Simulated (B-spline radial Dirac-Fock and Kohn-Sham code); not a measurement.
**Magnetic form factor of the 4d shell of Ac⁴⁸⁺**

System: the Ac⁴⁸⁺ ion, configuration [Kr] 4d5.

The run's input, task.json:

```json
{"items": [{
  "Z": 89,
  "q": 48,
  "cfg": [[1, 0, 2], [2, 0, 2], [2, 1, 6], [3, 0, 2], [3, 1, 6], [3, 2, 10], [4, 0, 2], [4, 1, 6], [4, 2, 5]],
  "A": 227,
  "rrms": 5.6697,
  "do": ["scatter"],
  "s": [0.0, 0.1, 0.12, 0.14, 0.18, 0.22, 0.27, 0.33, 0.4, 0.5, 0.61, 0.75, 0.92, 1.13, 1.39, 1.71, 2.1, 2.58, 3.17, 3.89, 4.79, 5.88, 7.23],
  "pz": [0, 0.1, 0.15, 0.21, 0.31, 0.45, 0.66, 0.97, 1.4, 2.1, 3.0, 4.4, 6.4, 9.3, 14.0, 20.0, 29.0, 42.0, 62.0, 90.0, 130.0],
  "hv_scatter": [2000, 5000, 8047.8, 30000, 100000, 200000, 500000, 1000000]
}]}
```

Command: `python xray_run.py task.json out`

These are calculated numbers from an atomic code on a B-spline grid; the model is relativistic Hartree-Fock (Dirac-Fock) wave functions, averaged over the configuration. ⟨j_K⟩ is the integral of the 4d radial density with the spherical Bessel function j_K(4πsr), s = sin θ/λ.

| s (Å⁻¹) | ⟨j0⟩ | ⟨j2⟩ | ⟨j4⟩ |
| --- | --- | --- | --- |
| 0 | 1.0000 | 0.0000 | 0.0000 |
| 0.1 | 0.9911 | 0.0035 | 0.0000 |
| 0.12 | 0.9872 | 0.0051 | 0.0000 |
| 0.14 | 0.9827 | 0.0069 | 0.0000 |
| 0.18 | 0.9715 | 0.0114 | 0.0000 |
| 0.22 | 0.9576 | 0.0168 | 0.0001 |
| 0.27 | 0.9368 | 0.0250 | 0.0002 |
| 0.33 | 0.9069 | 0.0366 | 0.0005 |
| 0.4 | 0.8659 | 0.0522 | 0.0011 |
| 0.5 | 0.7975 | 0.0776 | 0.0025 |
| 0.61 | 0.7122 | 0.1079 | 0.0052 |
| 0.75 | 0.5948 | 0.1468 | 0.0108 |
| 0.92 | 0.4501 | 0.1886 | 0.0215 |
| 1.13 | 0.2866 | 0.2241 | 0.0404 |
| 1.39 | 0.1305 | 0.2356 | 0.0693 |

Radial moments of the shell: ⟨r²⟩ = 0.1210, ⟨r⁴⟩ = 0.02137, ⟨r⁶⟩ = 0.004947 in powers of bohr.
